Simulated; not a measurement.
Values are calculated unless marked as measured or tabulated.
Task: Ac40+, 49 electrons, occupied as [Kr] 4d10 4f3 (the NIST ground configuration). Level of theory: scalar-relativistic Kohn-Sham, PBEsol, spin-polarised, spherical densities, finite nucleus; open shells are filled with parallel spins first (spin-orbit coupling, left out, can overturn this in heavy ions); Fermi nuclear charge, rms radius 5.6697 fm (a radial shooting solver on a logarithmic mesh with Libxc functionals). Some entries of the table are withheld. Estimate them.

orbital,occ.,eigenvalue (hartree),r(max) (bohr),<r^2> (bohr^2)
1s down,1,-3990.867,0.008621,0.0002874
1s up,1,-3990.867,0.008621,0.0002874
2s up,1,-786.0296,0.05082,0.004313
2s down,1,-786.0212,0.05082,0.004313
2p up,3,-670.2080,0.04303,0.003792
2p down,3,-670.2008,0.04303,0.003791
3s up,1,-240.7198,0.1434,0.02738
3s down,1,-240.5371,0.1433,0.02735
3p up,3,-208.1734,0.1452,0.02889
3p down,3,-207.9829,0.1451,0.02886
3d up,5,-178.6562,0.1185,0.02392
3d down,5,-178.5089,0.1184,0.02388
4s up,1,-99.49441,0.3119,0.1164
4s down,1,-99.24684,0.3120,0.1166
4p up,3,-88.08104,0.3283,0.1300
4p down,3,-87.85086,0.3284,0.1302
4d up,5,-76.56279,0.3258,0.1334
4d down,5,-76.33223,0.3260,0.1337
4f up,3,-65.22167,0.2726,0.1161
4f down,0,-64.94684,0.2730,0.1166
5s up,0,(1),0.5836,0.3712
5s down,0,(2),0.5844,0.3722
5p up,0,-48.48474,(3),(4)
5p down,0,-48.38429,(5),(6)
5d up,0,-43.39524,0.6452,0.4530
5d down,0,-43.29953,0.6463,0.4544

Result: 
(1) 5s up eigenvalue (hartree): -53.28085
(2) 5s down eigenvalue (hartree): -53.16819
(3) 5p up r(max) (bohr): 0.6201
(4) 5p up <r^2> (bohr^2): 0.4168
(5) 5p down r(max) (bohr): 0.6210
(6) 5p down <r^2> (bohr^2): 0.4179

The run behind this needed 0.27 s of wall time on one thread (processor not recorded).
